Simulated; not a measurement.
Gas-phase electronic energies from the program, PBE0-D4/def2-TZVP geometries. CBS: MP2 limit from def2 TZ/QZ plus the TZ coupled-cluster correction, frozen cores. DFT in def2-TZVPP. B3LYP here is the variant with VWN-RPA as its local correlation; programs differ in this. For Br outer-core shells are correlated without core-valence functions, which leaves a few kJ/mol of doubt a bond. Scalar relativity is left out up to krypton. Each species was taken in one conformer, which may not be the lowest.

Reaction (redistribution): `C[CH2][AlH][Br]` + `C=NB(F)F` → `C=[N][AlH][CH2]C` + `FB(F)Br`

`C[CH2][AlH][Br]`:

```xyz
10

C    -1.226    0.489    0.101
C     0.288    0.653    0.001
Al    1.355   -0.972   -0.130
Br    0.306   -2.982   -0.092
H    -1.511   -0.100    0.976
H    -1.735    1.455    0.175
H    -1.633   -0.030   -0.770
H     0.554    1.276   -0.864
H     0.674    1.212    0.865
H     2.929   -1.002   -0.262
```

`C=NB(F)F`:

Z-matrix (Å, degrees):
```
C
N 1 1.246
H 1 1.097 2 123.4
H 1 1.094 2 120.5 3 -180.0
B 2 1.401 1 142.5 3 -0.0
F 5 1.325 2 121.0 1 93.0
F 5 1.325 2 121.0 1 -93.0
```

`C=[N][AlH][CH2]C`:

```xyz
13

C    -1.010   -1.544   -2.690
N    -0.954   -0.997   -1.576
Al   -0.864   -0.216   -0.008
C     0.832    0.594    0.541
C     0.889    1.080    1.989
H    -1.286   -0.998   -3.606
H    -0.788   -2.613   -2.837
H    -2.195   -0.227    0.853
H     1.040    1.427   -0.144
H     1.633   -0.130    0.349
H     0.735    0.262    2.698
H     1.852    1.539    2.232
H     0.116    1.825    2.198
```

`FB(F)Br`:

```xyz
4

F     0.519   -1.086    0.690
B     0.004   -0.136   -0.049
F    -0.469   -0.432   -1.232
Br   -0.054    1.655    0.591
```

```json
{"level": "LDA (SPW92)", "ΔE (kJ/mol)": "93.3", "difference from CCSD(T)/CBS": "-3.3"}
{"level": "PBE-D4", "ΔE (kJ/mol)": "91.3", "difference from CCSD(T)/CBS": "-5.3"}
{"level": "revPBE-D4", "ΔE (kJ/mol)": "89.3", "difference from CCSD(T)/CBS": "-7.3"}
{"level": "BLYP-D4", "ΔE (kJ/mol)": "88.7", "difference from CCSD(T)/CBS": "-7.9"}
{"level": "r2SCAN-D4", "ΔE (kJ/mol)": "94.4", "difference from CCSD(T)/CBS": "-2.2"}
{"level": "B97M-V", "ΔE (kJ/mol)": "89.9", "difference from CCSD(T)/CBS": "-6.7"}
{"level": "PBE0-D4", "ΔE (kJ/mol)": "98.8", "difference from CCSD(T)/CBS": "2.2"}
{"level": "B3LYP-D4", "ΔE (kJ/mol)": "95.5", "difference from CCSD(T)/CBS": "-1.1"}
{"level": "r2SCANh-D4", "ΔE (kJ/mol)": "96.7", "difference from CCSD(T)/CBS": "0.1"}
{"level": "r2SCAN0-D4", "ΔE (kJ/mol)": "100.1", "difference from CCSD(T)/CBS": "3.5"}
{"level": "BHLYP-D4", "ΔE (kJ/mol)": "103.6", "difference from CCSD(T)/CBS": "7.0"}
{"level": "CAM-B3LYP-D4", "ΔE (kJ/mol)": "97.4", "difference from CCSD(T)/CBS": "0.8"}
{"level": "ωB97X-V", "ΔE (kJ/mol)": "96.8", "difference from CCSD(T)/CBS": "0.2"}
{"level": "ωB97M-V", "ΔE (kJ/mol)": "96.9", "difference from CCSD(T)/CBS": "0.3"}
{"level": "B2PLYP", "ΔE (kJ/mol)": "94.3", "difference from CCSD(T)/CBS": "-2.3"}
{"level": "PBE-QIDH", "ΔE (kJ/mol)": "99.5", "difference from CCSD(T)/CBS": "2.9"}
{"level": "PBE", "ΔE (kJ/mol)": "91.1", "difference from CCSD(T)/CBS": "-5.5"}
{"level": "revPBE", "ΔE (kJ/mol)": "90.1", "difference from CCSD(T)/CBS": "-6.5"}
{"level": "BLYP", "ΔE (kJ/mol)": "88.7", "difference from CCSD(T)/CBS": "-7.9"}
{"level": "r2SCAN", "ΔE (kJ/mol)": "94.3", "difference from CCSD(T)/CBS": "-2.3"}
{"level": "PBE0", "ΔE (kJ/mol)": "98.5", "difference from CCSD(T)/CBS": "1.9"}
{"level": "B3LYP", "ΔE (kJ/mol)": "95.2", "difference from CCSD(T)/CBS": "-1.4"}
{"level": "r2SCANh", "ΔE (kJ/mol)": "96.7", "difference from CCSD(T)/CBS": "0.1"}
{"level": "r2SCAN0", "ΔE (kJ/mol)": "100.0", "difference from CCSD(T)/CBS": "3.4"}
{"level": "BHLYP", "ΔE (kJ/mol)": "102.8", "difference from CCSD(T)/CBS": "6.2"}
{"level": "LC-ωPBE", "ΔE (kJ/mol)": "98.9", "difference from CCSD(T)/CBS": "2.3"}
{"level": "RPA@PBE/def2-TZVPP", "ΔE (kJ/mol)": "88.1", "difference from CCSD(T)/CBS": "-8.5"}
{"level": "MP2/def2-SVP", "ΔE (kJ/mol)": "99.3", "difference from CCSD(T)/CBS": "2.7"}
{"level": "CCSD/def2-SVP", "ΔE (kJ/mol)": "101.3", "difference from CCSD(T)/CBS": "4.7"}
{"level": "HF/def2-TZVPP", "ΔE (kJ/mol)": "110.9", "difference from CCSD(T)/CBS": "14.3"}
{"level": "MP2/def2-TZVPP", "ΔE (kJ/mol)": "92.4", "difference from CCSD(T)/CBS": "-4.2"}
{"level": "SCS-MP2/def2-TZVPP", "ΔE (kJ/mol)": "92.8", "difference from CCSD(T)/CBS": "-3.8"}
{"level": "CCSD/def2-TZVPP", "ΔE (kJ/mol)": "96.1", "difference from CCSD(T)/CBS": "-0.5"}
{"level": "CCSD(T)/def2-TZVPP", "ΔE (kJ/mol)": "93.3", "difference from CCSD(T)/CBS": "-3.3"}
{"level": "HF/def2-QZVPP", "ΔE (kJ/mol)": "110.1", "difference from CCSD(T)/CBS": "13.5"}
{"level": "MP2/def2-QZVPP", "ΔE (kJ/mol)": "94.0", "difference from CCSD(T)/CBS": "-2.6"}
{"level": "SCS-MP2/def2-QZVPP", "ΔE (kJ/mol)": "94.7", "difference from CCSD(T)/CBS": "-1.9"}
{"level": "HF/CBS(def2)", "ΔE (kJ/mol)": "110.0", "difference from CCSD(T)/CBS": "13.4"}
{"level": "MP2/CBS(def2)", "ΔE (kJ/mol)": "95.7", "difference from CCSD(T)/CBS": "-0.9"}
{"level": "CCSD/CBS(def2)", "ΔE (kJ/mol)": "99.4", "difference from CCSD(T)/CBS": "2.8"}
{"level": "CCSD(T)/CBS", "ΔE (kJ/mol)": "96.6", "difference from CCSD(T)/CBS": "0"}
```

Largest T1 diagnostic among the species: 0.013.

In def2-TZVPP, CCSD(T) changes the Hartree–Fock value by −17.5 kJ/mol (the triples alone add −2.7 kJ/mol) and MP2 changes it by −18.4 kJ/mol. From PBE to PBE0 (25 % exact exchange), in def2-TZVPP and without D4, ΔE moves by +7.3 kJ/mol.

CCSD(T)/CBS has its own doubt, a few kJ/mol and more with outer-core shells, so smaller differences from it don't rank the levels.

Wall times of runs on species here (4 to 13 atoms): revPBE-D4/def2-TZVPP single point (4 runs), 1.1 to 2.3 s each; BHLYP-D4/def2-TZVPP single point (4 runs), 1.6 to 3.4 s each; B3LYP-D4/def2-TZVPP single point (4 runs), 2.3 to 5.5 s each; r2SCAN0-D4/def2-TZVPP single point (4 runs), 2.4 to 5.5 s each; wB97M-V/def2-TZVPP single point (4 runs), 5.5 to 13 s each; PBE0-D4/def2-TZVP vibrational analysis (4 runs), 24 s to 3.2 min each. They ran on 2 to 4 threads of various Arm Neoverse processors (where recorded). Some hosts were shared, so the times are rough. The program was a development build.
